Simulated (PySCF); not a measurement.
## Magnetic susceptibility: SMILES C#CCP(=C)(C)C, C6H11P

Geometry:
| atom | x (Å) | y (Å) | z (Å) |
| --- | --- | --- | --- |
| C1 | 2.884 | 0.934 | -0.349 |
| C2 | 2.011 | 0.171 | -0.652 |
| C3 | 0.932 | -0.718 | -0.980 |
| P4 | -0.686 | -0.349 | -0.027 |
| C5 | -2.200 | -1.120 | -0.084 |
| C6 | -0.902 | 1.415 | -0.430 |
| C7 | -0.066 | -0.386 | 1.686 |
| H8 | 3.660 | 1.593 | -0.096 |
| H9 | 1.204 | -1.754 | -0.749 |
| H10 | 0.692 | -0.654 | -2.047 |
| H11 | -2.139 | -2.155 | 0.244 |
| H12 | -2.662 | -1.041 | -1.065 |
| H13 | -1.687 | 1.810 | 0.212 |
| H14 | -1.216 | 1.508 | -1.469 |
| H15 | 0.029 | 1.958 | -0.281 |
| H16 | 0.151 | -1.416 | 1.965 |
| H17 | 0.838 | 0.215 | 1.780 |
| H18 | -0.854 | -0.004 | 2.332 |

The calculation used GIAO KT3/pcSseg-1 magnetisability, rotational g tensor and spin-rotation constants, non-relativistic, gas phase in PySCF 2.14.0. Geometry: GFN2-xTB.

Q: What are the magnetisability and the molar susceptibility?

A: Isotropic -1412 × 10⁻³⁰ J/T², or -85.0 × 10⁻⁶ cm³/mol; principal values -1507, -1384, -1343 × 10⁻³⁰ J/T², anisotropy 148 × 10⁻³⁰ J/T² (root of half the summed squared differences of the principal values). The susceptibility is in cgs units.

Q: Split it along the inertial axes a, b, c into diamagnetic and paramagnetic parts about the centre of mass, with the quadrupole moment.

A: 
| axis | χ (10⁻⁶ cm³/mol) | diamagnetic (10⁻⁶ cm³/mol) | paramagnetic (10⁻⁶ cm³/mol) | summed x² of all electrons (Å²) | quadrupole Θ (D Å) |
| --- | --- | --- | --- | --- | --- |
| a | -90.3 | -470.0 | 379.8 | 176.7 | -10.52 |
| b | -80.9 | -973.7 | 892.8 | 58.0 | +5.56 |
| c | -83.9 | -996.0 | 912.2 | 52.8 | +4.96 |

Anisotropies 2χaa − χbb − χcc = -15.8 and 2χbb − χaa − χcc = +12.4 × 10⁻⁶ cm³/mol. Θ is traceless in Buckingham's convention.

Q: And the rotational g tensor?

A: 
```tsv
axis	rotational constant (GHz)	g	nuclear part	electronic part
a	3.6534	+0.0047	0.6566	-0.6518
b	1.4054	-0.0106	0.5789	-0.5895
c	1.3747	-0.0082	0.5809	-0.5891
```
Asymmetric top; isotopes 12C, 1H, 31P; no vibrational averaging.

The PySCF run behind this (18 atoms in its input) took 73 s on one thread of Intel Xeon Platinum 8259CL, with a peak memory of 0.63 GiB. The host was shared with other jobs, which can slow a run.
